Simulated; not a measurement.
Reaction (ligand exchange at the Si–O bond): `O[SiH2]O[SiH](O)O` + `CN[SiH2]F` → `CN([SiH2]F)[SiH](O)O` + `O[SiH2]O`

Calculated with an electronic-structure code (gas phase, PBE0-D4/def2-TZVP geometries, no zero-point term in ΔE). CBS: MP2 limit from def2 TZ/QZ plus the TZ coupled-cluster correction, frozen cores. DFT in def2-TZVPP. Each species was taken in one conformer, which may not be the lowest.

| level | ΔE (kJ/mol) | difference from CCSD(T)/CBS |
| --- | --- | --- |
| PBE0-D4 | 62.8 | -3.2 |
| ωB97X-V | 65.8 | -0.2 |
| B2PLYP | 70.7 | 4.7 |
| r2SCAN | 66.8 | 0.8 |
| PBE0 | 66.2 | 0.2 |
| HF/def2-TZVPP | 84.8 | 18.8 |
| SCS-MP2/def2-TZVPP | 66.4 | 0.4 |
| SCS-MP2/def2-QZVPP | 67.9 | 1.9 |
| MP2/CBS(def2) | 64.4 | -1.6 |
| CCSD/CBS(def2) | 69.4 | 3.4 |
| CCSD(T)/CBS | 66.0 | 0 |

Largest T1 diagnostic among the species: 0.012.

From PBE to PBE0 (25 % exact exchange), in def2-TZVPP and without D4, ΔE moves by +3.5 kJ/mol. In def2-TZVPP, CCSD(T) changes the Hartree–Fock value by −20.5 kJ/mol (the triples alone add −3.4 kJ/mol) and MP2 changes it by −22.1 kJ/mol. The D4 term adds −6.1 kJ/mol with B3LYP and −3.4 kJ/mol with PBE0; it sums over pairs of atoms, weighted by their polarisabilities, and B3LYP, whose exchange is more repulsive, gets the larger term.

B3LYP here is the variant with VWN-RPA as its local correlation; programs differ in this.

CCSD(T)/CBS has its own doubt, a few kJ/mol and more with outer-core shells, so smaller differences from it don't rank the levels.

Wall times of runs on species here (7 to 15 atoms): PBE0-D4/def2-TZVPP single point (4 runs), 0.9 to 16 s each on 2 to 4 threads, plus one NVIDIA H100 GPU for 2 of the runs; PBE0-D4/def2-TZVP vibrational analysis (2 runs), 27 s to 3.2 min each on 2 to 4 threads. They ran on AMD EPYC 7R13 or Arm Neoverse V1. The hosts and some GPUs were shared, and the program was a development build.
